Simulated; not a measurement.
Neutral radium, configuration [Hg] 6p5 7s2 6d1 (not the ground configuration).

Method: Dirac Kohn-Sham, XLYP, spin-unpolarised, spherical densities, finite nucleus; open shells are shared between the two j in proportion to 2j + 1; Fermi nuclear charge, rms radius 5.7211 fm; computed with a radial shooting solver on a logarithmic mesh with Libxc functionals.

Energy parts (eV):
| part | energy |
|---|---|
| total | -681388.90 |
| kinetic | 815355.16 |
| electron-nucleus | -1741545.07 |
| Hartree | 256878.38 |
| exchange-correlation | -12077.36 |

Orbitals (lengths in bohr, moments of r in powers of bohr; r(90%) holds 90 % of the orbital's charge):
orbital	occ.	eigenvalue (eV)	r(90%)
1s1/2	2	-103918.2	0.0269
2s1/2	2	-19082.54	0.0953
2p1/2	2	-18388.26	0.0829
2p3/2	4	-15312.20	0.0957
3s1/2	2	-4734.735	0.232
3p1/2	2	-4416.332	0.224
3p3/2	4	-3716.182	0.248
3d3/2	4	-3198.266	0.223
3d5/2	6	-3053.050	0.229
4s1/2	2	-1163.296	0.493
4p1/2	2	-1021.291	0.497
4p3/2	4	-843.0357	0.548
4d3/2	4	-613.0414	0.561
4d5/2	6	-579.9273	0.577
4f5/2	6	-278.8603	0.602
4f7/2	8	-270.6277	0.610
5s1/2	2	-244.0894	1.04
5p1/2	2	-191.1767	1.10
5p3/2	4	-152.0173	1.21
5d3/2	4	-75.0255	1.43
5d5/2	6	-69.4588	1.48
6s1/2	2	-37.0748	2.37
6p1/2	1.66667	-22.8167	2.73
6p3/2	3.33333	-16.8996	3.09
6d3/2	0.4	-2.2144	5.73
6d5/2	0.6	-1.8901	6.10
7s1/2	2	-3.6955	6.56

The highest occupied level is 6d5/2 at -1.890 eV. The electron density at the nucleus is 4.437e+06 e/bohr^3. The density falls to 0.001 e/bohr^3 at r = 5.63 bohr. Summed over all electrons, <r^2> = 115.4 bohr^2, which gives a Langevin (diamagnetic) susceptibility term of -91.4 x 10^-6 cm^3/mol.

The run behind this needed 0.26 s of wall time on one thread (processor not recorded).
